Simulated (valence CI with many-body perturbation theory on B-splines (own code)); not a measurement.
# From CI to CI+MBPT in Rn36+

Calculated by valence CI with perturbative core correlation (CI+MBPT): four valence electrons over a frozen Dirac-Fock core [Kr] 4d10, radial functions for each j: 8 s, 8 p, 9 d, 9 f, 6 g, 3 h, 2 i, with the one-electron correlation potential Σ1 (screened to all orders), the two-electron term Σ2, the three-electron term Σ3, Breit, model QED; selected single and double excitations, second order for the rest, scaled by the run's own slope (own B-spline code, finite nucleus).

No measured spectrum was set against this ion. As an estimate, large intervals hold to a few tenths of a per cent, small ones and those within an open d or f shell to about a per cent. Core correlation moves these levels by up to 6600 cm⁻¹, and in measured spectra 5 to 20 % of such shifts remained as error; rates that hang on mixing are uncertain with them. Only levels of the ground parity were solved; by the run's estimate the other parity begins above the list, which can be wrong where configurations are misplaced.

Each rung adds one term. CI alone is the Dirac-Coulomb CI over the frozen core; QED comes last and gives the full result, which names the levels. Energies are above (4f5/2^4) J=4 on the same rung, in cm⁻¹.

Levels are named by their leading jj configuration (3d3/2^4 stands for four electrons in 3d with j = 3/2), which in mixed levels can hold well under half, so a name can repeat and another be missing. Letters in brackets count levels of one name in rising energy.

| Level | CI alone |
| --- | --- |
| (4f5/2^4) J=2 | 43778 |
| (4f5/2^3 4f7/2) J=5 [a] | 51613 |
| (4f5/2^3 4f7/2) J=6 [a] | 81490 |
| (4f5/2^3 4f7/2) J=4 [a] | 81573 |
| (4f5/2^3 4f7/2) J=1 [a] | 85216 |
| (4f5/2^3 4f7/2) J=7 | 95159 |
| (4f5/2^3 4f7/2) J=3 [a] | 97180 |
| (4f5/2^3 4f7/2) J=2 [a] | 100693 |
| (4f5/2^3 4f7/2) J=8 | 103969 |
| (4f5/2^3 4f7/2) J=3 [b] | 104940 |
| (4f5/2^3 4f7/2) J=2 [b] | 110039 |
| (4f5/2^4) J=0 | 121619 |
| (4f5/2^3 4f7/2) J=5 [b] | 125390 |
| (4f5/2^2 4f7/2^2) J=6 [a] | 132895 |
| (4f5/2^3 4f7/2) J=4 [b] | 141170 |
| (4f5/2^2 4f7/2^2) J=7 [a] | 145962 |

Question: What do these energies become with core correlation, Breit and QED?

Answer: (4f5/2^4) J=2 42330 (-1448); (4f5/2^3 4f7/2) J=5 [a] 51677 (+64); (4f5/2^3 4f7/2) J=6 [a] 79793 (-1697); (4f5/2^3 4f7/2) J=4 [a] 80680 (-893); (4f5/2^3 4f7/2) J=1 [a] 85132 (-84); (4f5/2^3 4f7/2) J=7 91708 (-3451); (4f5/2^3 4f7/2) J=3 [a] 96096 (-1083); (4f5/2^3 4f7/2) J=2 [a] 98902 (-1791); (4f5/2^3 4f7/2) J=8 99310 (-4659); (4f5/2^3 4f7/2) J=3 [b] 103199 (-1742); (4f5/2^3 4f7/2) J=2 [b] 107779 (-2259); (4f5/2^4) J=0 118427 (-3192); (4f5/2^3 4f7/2) J=5 [b] 122263 (-3127); (4f5/2^2 4f7/2^2) J=6 [a] 131745 (-1151); (4f5/2^3 4f7/2) J=4 [b] 138574 (-2596); (4f5/2^2 4f7/2^2) J=7 [a] 143516 (-2447).

Question: How does the ionisation energy move along the ladder, and which term matters most?

Answer: CI alone 1494.2, + Σ1 1497.9, + Σ2 1508.1, + Σ3 1508.2, + Breit 1507.7, + QED 1507.8 eV. The largest step is Σ2, 10.2 eV. NIST lists 1520 ± 80 eV (theoretical).

The calculation behind this needed 4.4 min of wall time on one thread of Intel Xeon at 2.3 GHz. The host was shared, so the time is rough.
